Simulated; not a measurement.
Excited configurations of the uranium ion U+: one electron is placed in a higher orbital outside [Rn] 5f4. The ground configuration is [Rn] 5f3 7s2. Method: scalar-relativistic Kohn-Sham, PBEsol, spin-polarised, spherical densities, finite nucleus; open shells are filled with parallel spins first (spin-orbit coupling, left out, can overturn this in heavy ions); Fermi nuclear charge, rms radius 5.8571 fm; computed with a radial shooting solver on a logarithmic mesh with Libxc functionals. Excitation = E - E(ground); binding = E(ion) - E, where the ion is the core of charge +2; n* = 2/sqrt(2 binding) in atomic units, and the quantum defect is n - n*.

\begin{tabular}{lrrrrr}
outer orbital & excitation (eV) & binding (eV) & quantum defect & eigenvalue (eV) & <r> (bohr) \\ \hline
6d & 1.272 & 9.921 & 3.658 & -6.683 & 3.144 \\
6f & 7.640 & 3.553 & 2.086 & -2.575 & 8.736 \\
7s & -0.497 & 11.690 & 4.842 & -9.165 & 3.807 \\
7p & 3.355 & 7.839 & 4.365 & -6.064 & 5.062 \\
7f & 8.804 & 2.389 & 2.227 & -1.825 & 14.95 \\
\end{tabular}

The Delta-SCF ionisation energy is 11.193 eV (NIST Atomic Spectra Database: 11.6 eV, measured). Self-interaction in the functional shifts the binding energies and quantum defects, so they are the method's values and not measured ones. Open shells are spherical and high-spin; term and fine-structure splittings are not resolved. Spin-orbit splitting is averaged out at the scalar-relativistic level. A negative excitation energy means that this level of theory puts the configuration below the NIST ground configuration.

Cost: 7 timed runs behind this took 0.26 to 0.32 s of wall time each (median 0.28 s), on one thread (processor not recorded).
